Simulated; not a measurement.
Total energies of CH4FInOS (`C[O][In]([F])[SH]`).

Z-matrix (Å, degrees):
```
C
O 1 1.412
H 1 1.095 2 109.1
H 1 1.096 2 113.7 3 120.5
H 1 1.096 2 109.9 3 -118.4
In 2 1.961 1 121.8 3 -129.0
S 6 2.345 2 127.7 1 -178.3
F 6 1.948 2 111.8 1 2.3
H 7 1.345 6 92.1 2 0.5
```

The species carries charge 0 and has multiplicity 1. Correlated methods include outer-core shells of In, which these sets cover unevenly. In: def2 effective core potential. The geometry is a stationary point of PBE0-D4/def2-TZVP. It is one conformer, not always the lowest. Basis def2-TZVPP.

RPA on PBE orbitals: Hartree–Fock energy of these orbitals -801.32953 Eh, correlation -1.72735 Eh (frozen core).

```csv
functional,kind,energy without D4 (Eh),D4 term (kJ/mol)
PBE,GGA,-803.68278,-17.1
B97M-V,meta-GGA with VV10,-803.92167,–
PBE0,"global hybrid, 25 % exact exchange",-803.71427,-14.7
B3LYP,"global hybrid, 20 %",-804.16718,-27.8
r2SCANh,"meta-GGA hybrid, 10 %",-803.99349,-4.5
r2SCAN0,"meta-GGA hybrid, 25 %",-803.95119,-5.0
BHLYP,"global hybrid, 50 %",-803.89595,-24.3
LC-ωPBE,long-range corrected hybrid,-803.87424,–
ωB97X-V,range-separated hybrid GGA with VV10,-803.92750,–
B2PLYP,double hybrid,-803.60305,–
```

**Question.** Give the same for LDA (SPW92), revPBE, BLYP, r2SCAN, HSE06 (plane-wave form), CAM-B3LYP, ωB97M-V, PBE-QIDH. (An estimate is asked.)

**Answer.** The calculation gave: 
| functional | kind | energy without D4 (Eh) | D4 term (kJ/mol) |
| --- | --- | --- | --- |
| LDA (SPW92) | LDA | -800.84028 | – |
| revPBE | GGA | -803.98654 | -45.7 |
| BLYP | GGA | -803.99640 | -36.4 |
| r2SCAN | meta-GGA | -804.02302 | -4.2 |
| HSE06 (plane-wave form) | screened hybrid | -803.69591 | -13.9 |
| CAM-B3LYP | range-separated hybrid | -804.00082 | -15.2 |
| ωB97M-V | range-separated hybrid meta-GGA with VV10 | -803.93616 | – |
| PBE-QIDH | double hybrid | -803.39827 | – |

B3LYP takes the VWN-RPA correlation (the form of Gaussian; ORCA's B3LYP/G). HSE06 is the plane-wave form, built on full-range PBE exchange. The double hybrids freeze the cores in their second-order part.

LC-ωPBE has ω = 0.4 bohr⁻¹.

Wall-clock times of runs on this molecule (9 atoms): LC-wPBE/def2-TZVPP single point, 2.1 s; PBE0-D4/def2-TZVPP single point, 2.5 s; wB97X-V/def2-TZVPP single point, 6 s; wB97M-V/def2-TZVPP single point, 8 s; PBE0-D4/def2-TZVP relaxation, 1.8 min; PBE0-D4/def2-TZVP vibrational analysis, 2 min. They ran on 4 threads of Intel Xeon at 2.8 GHz. The hosts were shared, so the times are rough. The program was a development build.
